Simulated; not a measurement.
Reactions of C2H9BGe, SMILES `CC[BH][GeH3]`.

Isolated molecules relaxed with PBE0-D4/def2-TZVP; ΔE leaves out vibrations. CBS: MP2 limit from def2 TZ/QZ plus the TZ coupled-cluster correction, frozen cores. This one scheme is used for every species. Functionals use def2-TZVPP. Open shells (•) are unrestricted, without spin–orbit coupling. Elements past krypton have def2 core potentials. For Ge, Se, Sn outer-core shells are correlated without core-valence functions, which leaves a few kJ/mol of doubt a bond. Scalar relativity is left out up to krypton. Each species was taken in one conformer, which may not be the lowest.

```
                                                                        reaction  ωB97X-V (kJ/mol)  CCSD(T)/CBS(def2) (kJ/mol)
                         `CC[BH][GeH3]` + `O[SiH3]` → `O[SiH2][BH][GeH3]` + `CC`                16                          17
                                          `CC[BH][GeH3]` → `[BH]CC`• + `[GeH3]`•               359                         362
                                       `CC[BH][GeH3]` + H₂Se → `CCB[SeH]` + GeH₄               -96                         -98
                                            `CC[BH][GeH3]` → `B[CH2][GeH2][CH3]`               -46                         -52
                                     `CC[BH][GeH3]` + CH₄ → `C[BH][GeH3]` + `CC`                 0                           2
                                `CC[BH][GeH3]` + `[SiH3]S` → `CCBS[SiH3]` + GeH₄              -100                         -99
                                     `CC[BH][GeH3]` + H₂O → `O[BH][GeH3]` + `CC`              -141                        -134
`CC[BH][GeH3]` + `[CH3][SnH]([OH])[SH]` → `C[O][SnH]([CH3])[SH]` + `C[BH][GeH3]`                47                          51
                                 `CC[BH][GeH3]` + CH₃NH₂ → `CN[BH][GeH3]` + `CC`              -157                        -159
                                       `CC[BH][GeH3]` + H₂ → `C[BH][GeH3]` + CH₄               -77                         -75
```

Largest T1 diagnostic: 0.013, for `O[BH][GeH3]`.

Wall-clock times of runs on species here (2 to 14 atoms): PBE0-D4/def2-TZVPP single point (21 runs), 0.05 to 4.4 s each on 2 to 4 threads, plus one NVIDIA H100 GPU for one of the runs; PBE0-D4/def2-TZVP vibrational analysis (16 runs), 0.15 s to 3.1 min each on 2 to 4 threads. They ran on various AMD EPYC, Arm Neoverse and Intel Xeon processors (where recorded). Some hosts and some GPUs were shared, so the times are rough. The program was a development build.
